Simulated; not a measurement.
Reaction (cleavage of the Ga–Si bond): `O[SiH]([SiH3])[GaH2]` + `OCC(F)(F)F` → `FC(F)(F)C[O][GaH2]` + `O[SiH2][SiH3]`

Calculated with an electronic-structure code (gas phase, PBE0-D4/def2-TZVP geometries, no zero-point term in ΔE). CCSD(T)/CBS adds triple-zeta CCSD(T) − MP2 to the extrapolated MP2 energy (def2 sets, frozen cores). Functionals use def2-TZVPP. B3LYP here is the variant with VWN-RPA as its local correlation; programs differ in this. HSE06 is defined as in plane-wave codes. For Ga outer-core shells are correlated without core-valence functions, which leaves a few kJ/mol of doubt a bond. Scalar relativity is left out up to krypton. One conformer a species, not always the lowest.

`O[SiH]([SiH3])[GaH2]`:

```xyz
11

O     1.409   -0.269    1.537
Si    0.190   -0.570    0.445
Si    0.988    0.090   -1.654
Ga   -1.897    0.534    0.961
H     1.174   -0.265    2.465
H    -0.095   -2.039    0.359
H     2.288   -0.555   -1.983
H     1.162    1.567   -1.713
H    -0.020   -0.304   -2.677
H    -2.108    1.300    2.323
H    -3.093    0.513   -0.061
```

`OCC(F)(F)F`:

Cartesian coordinates in Å:
```
O 1.104 -1.034 0.569
C 0.097 -0.079 0.701
C -0.547 0.262 -0.627
F -1.138 -0.787 -1.196
F 0.371 0.722 -1.495
F -1.469 1.219 -0.469
H 1.810 -0.668 0.027
H -0.676 -0.497 1.348
H 0.448 0.862 1.142
```

`FC(F)(F)C[O][GaH2]`:

Cartesian coordinates in Å:
```
F -0.431 1.424 1.761
C 0.077 1.325 0.533
F 0.845 2.399 0.318
F -0.957 1.390 -0.328
C 0.870 0.049 0.331
O 0.064 -1.065 0.486
Ga -0.937 -1.723 -0.859
H 1.334 0.128 -0.662
H 1.671 0.046 1.080
H -1.980 -2.768 -0.380
H -0.557 -1.205 -2.281
```

`O[SiH2][SiH3]`:

Z-matrix (Å, degrees):
```
Si
Si 1 2.347
O 1 1.654 2 112.4
H 1 1.484 2 110.6 3 117.6
H 1 1.493 2 108.5 3 -123.5
H 2 1.489 1 110.0 3 177.8
H 2 1.491 1 110.1 3 58.6
H 2 1.488 1 111.4 3 -61.5
H 3 0.958 1 117.6 2 -58.8
```

```
             level  ΔE (kJ/mol)  difference from CCSD(T)/CBS
       LDA (SPW92)        -49.6                         11.7
            PBE-D4        -45.7                         15.6
         revPBE-D4        -48.2                         13.1
           BLYP-D4        -61.1                          0.2
         r2SCAN-D4        -59.7                          1.6
          B3LYP-D4        -60.5                          0.8
        r2SCANh-D4        -58.6                          2.7
        r2SCAN0-D4        -57.4                          3.9
          HSE06-D4        -46.3                         15.0
      CAM-B3LYP-D4        -67.1                         -5.8
           ωB97X-V        -63.8                         -2.5
           ωB97M-V        -61.6                         -0.3
            B2PLYP        -66.8                         -5.5
          PBE-QIDH        -58.2                          3.1
               PBE        -45.7                         15.6
            revPBE        -43.9                         17.4
              BLYP        -60.3                          1.0
            r2SCAN        -59.6                          1.7
              PBE0        -46.9                         14.4
             B3LYP        -60.7                          0.6
           r2SCANh        -58.6                          2.7
           r2SCAN0        -57.5                          3.8
             HSE06        -46.7                         14.6
             BHLYP        -65.9                         -4.6
         CAM-B3LYP        -67.6                         -6.3
RPA@PBE/def2-TZVPP        -67.8                         -6.5
       HF/def2-SVP        -77.8                        -16.5
      MP2/def2-SVP        -82.0                        -20.7
     CCSD/def2-SVP        -77.2                        -15.9
  CCSD(T)/def2-SVP        -77.8                        -16.5
     HF/def2-TZVPP        -74.7                        -13.4
    MP2/def2-TZVPP        -70.6                         -9.3
SCS-MP2/def2-TZVPP        -73.8                        -12.5
   CCSD/def2-TZVPP        -65.5                         -4.2
CCSD(T)/def2-TZVPP        -65.4                         -4.1
     HF/def2-QZVPP        -76.2                        -14.9
    MP2/def2-QZVPP        -68.9                         -7.6
      HF/CBS(def2)        -76.5                        -15.2
     MP2/CBS(def2)        -66.6                         -5.3
    CCSD/CBS(def2)        -61.5                         -0.2
       CCSD(T)/CBS        -61.3                            0
```

(1) What do rigid-rotor, harmonic-oscillator terms from PBE0-D4/def2-TZVP frequencies (298.15 K, 1 bar) make of the CCSD(T)/CBS value? (An estimate is asked.)

Largest T1 diagnostic among the species: 0.014.

## Answers

(1) The program gave: ΔZPE = -5.8 kJ/mol, ΔH = -68.8 kJ/mol, ΔS = -12 J/(mol·K), ΔG = -65.3 kJ/mol. Modes under 50 cm⁻¹ make the entropy rough.

Leaving LDA and LC-ωPBE aside and taking each functional with its dispersion term where it has one, the values spread over 21.4 kJ/mol, from CAM-B3LYP-D4 to PBE-D4. LDA lies −3.9 kJ/mol from PBE without D4. At CCSD(T), def2-SVP lies −16.4 kJ/mol from the extrapolated value and def2-TZVPP −4.0 kJ/mol. From BLYP to BHLYP (50 % exact exchange), in def2-TZVPP and without D4, ΔE moves by −5.6 kJ/mol.

CCSD(T)/CBS has its own doubt, a few kJ/mol and more with outer-core shells, so smaller differences from it don't rank the levels.

Wall-clock times of runs on species here (9 to 11 atoms): revPBE-D4/def2-TZVPP single point (4 runs), 0.6 to 2.8 s each on 2 to 4 threads; LC-wPBE/def2-TZVPP single point (3 runs), 0.75 to 3.8 s each on 4 threads; r2SCAN-D4/def2-TZVPP single point (4 runs), 1.2 to 7.5 s each on 2 to 4 threads; r2SCAN0-D4/def2-TZVPP single point (4 runs), 1.2 to 7 s each on 2 to 4 threads; MP2/def2-QZVPP single point (4 runs), 5.5 to 36 s each on 2 to 4 threads; PBE0-D4/def2-TZVP vibrational analysis (4 runs), 39 s to 4.6 min each on 2 to 4 threads. They ran on various AMD EPYC and Arm Neoverse processors (where recorded). Some hosts were shared, and the program was a development build.
